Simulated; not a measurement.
Values are calculated unless marked as measured or tabulated.
All-electron atom: At V in [Hg] 6p1. Level of theory: Dirac Kohn-Sham, relativistic LDA (MacDonald-Vosko exchange, VWN5 correlation), spin-unpolarised, spherical densities, finite nucleus; open shells fill j = l - 1/2 first; Fermi nuclear charge, rms radius 5.5391 fm (a radial shooting solver on a logarithmic mesh with Libxc functionals).

Radial electron density D(r) = 4 pi r^2 rho(r):

r (bohr),D(r) (e/bohr)
0.0005893,6.955
0.000686,8.710
0.0007923,10.75
0.0009223,13.37
0.001065,16.38
0.00124,20.21
0.001444,24.81
0.001667,29.96
0.001941,36.32
0.002241,43.28
0.002609,51.64
0.003038,60.97
0.003508,70.59
0.004084,81.31
0.004717,91.64
0.005491,102.2
0.006393,111.7
0.007383,118.9
0.008595,124.1
0.009926,126.2
0.01156,125.2
0.01345,121.6
0.01554,117.0
0.01809,112.7
0.02089,111.6
0.02432,115.4
0.02831,124.9
0.03269,137.7
0.03806,151.3
0.04395,159.6
0.05117,159.5
0.05957,150.1
0.06879,137.5
0.08009,128.9
0.09324,131.3
0.1077,142.3
0.1254,152.3
0.1448,149.1
0.1685,129.2
0.1962,103.7
0.2266,90.10
0.2638,93.05
0.3046,102.7
0.3546,103.6
0.4129,87.91
0.4768,64.95
0.5551,44.61
0.6411,34.34
0.7463,30.08
0.8688,26.77
1.003,22.00
1.168,15.99
1.349,10.92
1.57,6.966
1.828,4.278
2.111,2.523
2.458,1.272
2.839,0.5585
3.305,0.1853
3.847,0.04615
4.443,0.009116
5.173,0.001139
5.974,0.0001068

D(r) has 4 maxima, at r = 0.0102, 0.0472, 0.132, 0.333 bohr, and minima at 0.0202, 0.0840, 0.238 bohr, inside which lie 2.03, 11.03, 30.20 electrons.

The run behind this took 0.13 s (wall time) on one thread (processor not recorded).
